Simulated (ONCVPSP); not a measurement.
## Varying the ONCV potential for Fm

Base potential:

Fm, optimised norm-conserving Vanderbilt (ONCV), made with ONCVPSP 4.0.1 (PBE, scalar-relativistic). Core [Xe] 4f14 5d10, reference 5f11.5 6s2 6p6 6d0.5 7s2. Waves: 6s+7s: rc 2.25 bohr, ncon 4, nbas 8, qcut 4.7 1/bohr, 2 projectors; 6p: rc 1.65 bohr, ncon 4, nbas 8, qcut 5.1 1/bohr, 2 projectors, debl 2.7 Ha; 6d: rc 3.50 bohr, ncon 4, nbas 9, qcut 4.1 1/bohr, 2 projectors, debl 1.8 Ha; 5f: rc 1.35 bohr, ncon 3, nbas 8, qcut 14.3 1/bohr, 2 projectors, debl 0.6 Ha. Local part: polynomial inside 1.30 bohr (lpopt 5, dvloc0 3 Ha). Core correction: polynomial model core, fcfact 0.15.

All-electron outer shells of the reference configuration (PBE, scalar-relativistic, ld1.x):

```
shell  level (eV)  outermost node (bohr)  outermost maximum (bohr)
   5d     -139.41                   0.37                      0.68
   6s      -62.31                   0.66                      1.14
   6p      -26.67                   0.76                      1.39
   5f       -7.43                   0.37                      0.82
   7s       -4.54                   1.49                      3.10
   6d       -1.10                   0.91                      2.27
```

Cutoffs, loose and tight: the cutoffs (Ha) at which the residual kinetic energy of the hardest occupied pseudo-wave falls to 1 and 0.1 mHa per electron. They do not see the model core or the augmentation charge, which bear on the density cutoff. Test errors are all-electron minus pseudo excitation energies from the reference, over the configurations 5f12 6s2 6p6 6d0 7s2; 5f12 6s2 6p6 6d0 7s1; 5f12 6s2 6p6 6d0 7s0; 5f12 6s2 6p6 6d0 7s1 7p1. A dash means not determined; rows that change the core or the reference have their own tests. The largest error is taken over the tests solved by every variant that gives reliable tests at all: 5f12 6s2 6p6 6d0 7s1; 5f12 6s2 6p6 6d0 7s1 7p1; 5f12 6s2 6p6 6d0 7s2.

A true bound ghost makes a file unfit for plane-wave use even where its test errors are small: the radial tests pick states by their node count and pass the ghost by.

```tsv
change	outcome	cutoff, loose	cutoff, tight	bound ghosts	GHOST(+) flags above zero	largest test error (meV)
base	generated	70 Ha	80 Ha	none	s, p, d	-35
p: rc 2.36	generated	70 Ha	80 Ha	none	s, p, d	-29
core correction none	generated	70 Ha	80 Ha	none	s, p, d	-32
s: qcut 3.8	generated	70 Ha	80 Ha	none	s, p, d	-33
s: ncon 3, nbas 7	generated	70 Ha	80 Ha	none	s, p, d	-34
local potential polynomial inside 0.95 bohr (lpopt 5, dvloc0 0 Ha)	generated	70 Ha	80 Ha	s, p, d	none	-35
```

(1) What comes out with this change to the base: p: rc 1.44?

(2) What comes out with this change to the base: f: nbas 6?

## Answers

(1) outcome: generated; cutoff, loose: 70 Ha; cutoff, tight: 94 Ha; bound ghosts: none; GHOST(+) flags above zero: s, p, d; largest test error (meV): -36.

(2) outcome: generated; cutoff, loose: 67 Ha; cutoff, tight: 75 Ha; bound ghosts: none; GHOST(+) flags above zero: s, p, d; largest test error (meV): -34.

Timing: 8 timed runs behind this took 13 to 15 s of wall time each (median 14 s), on one thread (processor not recorded).
